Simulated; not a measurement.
Initial-state core-level shifts of neutral neptunium when its valence configuration changes from [Rn] 5f4 6d1 7s2. Method: non-relativistic Kohn-Sham, BLYP, spin-polarised, spherical densities, point nucleus; open shells are filled with parallel spins first (spin-orbit coupling, left out, can overturn this in heavy ions); relativity is left out, which matters for an element this heavy; computed with a radial shooting solver on a logarithmic mesh with Libxc functionals. Shifts are changes of the shell-averaged eigenvalues in eV (positive: less bound); the change of the density at the nucleus, which sets a Mossbauer isomer shift, is in e/bohr^3, on a base of 5.809e+05.

| valence | 2p | 4p | 4f | 5s | density at nucleus |
|---|---|---|---|---|---|
| 5f4.5 6d1 7s1.5 | +3.815 | +3.925 | +3.949 | +3.777 | -11.03 |
| 5f5 7s2 | +5.546 | +5.787 | +5.834 | +5.506 | -11.36 |
| 5f6 6d1 | +13.033 | +13.455 | +13.532 | +13.046 | -35.38 |
| 5f3.5 6d1.5 7s2 | -2.865 | -2.992 | -3.019 | -2.810 | +5.85 |
| 5f4.5 6d1.5 7s1 | +4.764 | +4.864 | +4.887 | +4.722 | -15.41 |
| 5f4 7s2 7p1 | -3.121 | -3.084 | -3.083 | -3.080 | +5.60 |
| 5f4 6d2 7s1 | +2.085 | +2.061 | +2.059 | +2.067 | -10.19 |
| 5f4 6d0.5 7s2 7p0.5 | -1.560 | -1.544 | -1.543 | -1.542 | +2.76 |
| 5f4.5 6d0.5 7s2 | +2.802 | +2.925 | +2.950 | +2.772 | -5.74 |

Timing: 10 timed runs behind this took 0.36 to 0.4 s of wall time each (median 0.38 s), on one thread (processor not recorded).
